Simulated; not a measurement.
The multiplicity was assumed; other spin states weren't computed.

Calculation: the program with frozen-core CCSD(T)/def2-SVP // PBE0-D3(BJ)/def2-SVP.

Input:
```yaml
crystal:
  periodic: [false, false, false]
  atoms:
    - { symbol: Zn, position_ang: [1.158886, 0.004407, 0.006027] }
    - { symbol: O, position_ang: [-0.005614, 1.47396, 0.00078] }
    - { symbol: Zn, position_ang: [-1.158835, -0.004456, -0.005981] }
    - { symbol: O, position_ang: [0.005664, -1.47401, -0.000726] }
basis:
  gaussian: { orbitals: def2-SVP }
correlation:
  method: ccsd_t
```

Output:

```
Functional definition: HF
852 factors; integrals over basis functions are off by at most 6.0e-4 eV
mean field evaluation 1: about -100798.6999 eV, gradient 6.4e1 eV
mean field evaluation 2: about -100799.1531 eV, gradient 6.5e1 eV
mean field evaluation 4: about -100807.4589 eV, gradient 3.9e0 eV
mean field evaluation 8: about -100807.5910 eV, gradient 7.9e-1 eV
mean field evaluation 16: about -100807.5959 eV, gradient 3.3e-6 eV
mean field evaluation 32: about -100798.8094 eV, gradient 5.3e-1 eV
mean field -100807.59593477 eV, -3704.6108207602 hartree, gradient 3.3e-6 eV, S^2 0.000000; 0 other end points of the search recorded, 0 dependent functions left out
12 core orbitals not correlated
reference -100807.59593477 eV, -3704.6108207602 hartree; 26, 26 occupied and 52, 52 virtual orbitals, 852 factors
second order -30.66522697 eV of doubles, -0.00000000 eV of singles
cycle   1  -27.59794280 eV  change     3.1e0 eV  update   2.1e-1
cycle   2  -28.80219658 eV  change    -1.2e0 eV  update   8.7e-2
cycle   3  -29.02342969 eV  change   -2.2e-1 eV  update   4.2e-2
cycle   4  -28.98895074 eV  change    3.4e-2 eV  update   1.6e-2
cycle   5  -28.97313740 eV  change    1.6e-2 eV  update   6.5e-3
cycle   6  -28.97881591 eV  change   -5.7e-3 eV  update   3.0e-3
cycle   7  -28.97941213 eV  change   -6.0e-4 eV  update   1.3e-3
cycle   8  -28.97907457 eV  change    3.4e-4 eV  update   5.4e-4
cycle   9  -28.97921143 eV  change   -1.4e-4 eV  update   2.5e-4
cycle  10  -28.97946760 eV  change   -2.6e-4 eV  update   1.2e-4
cycle  11  -28.97928423 eV  change    1.8e-4 eV  update   5.4e-5
cycle  12  -28.97928809 eV  change   -3.9e-6 eV  update   2.5e-5
perturbative correction -0.99925320 eV, -0.0367218779 hartree
Total energy: -100837.57447606 eV, -3705.7125118324 hartree
```

Cost: about 15 core-seconds (a rough figure).
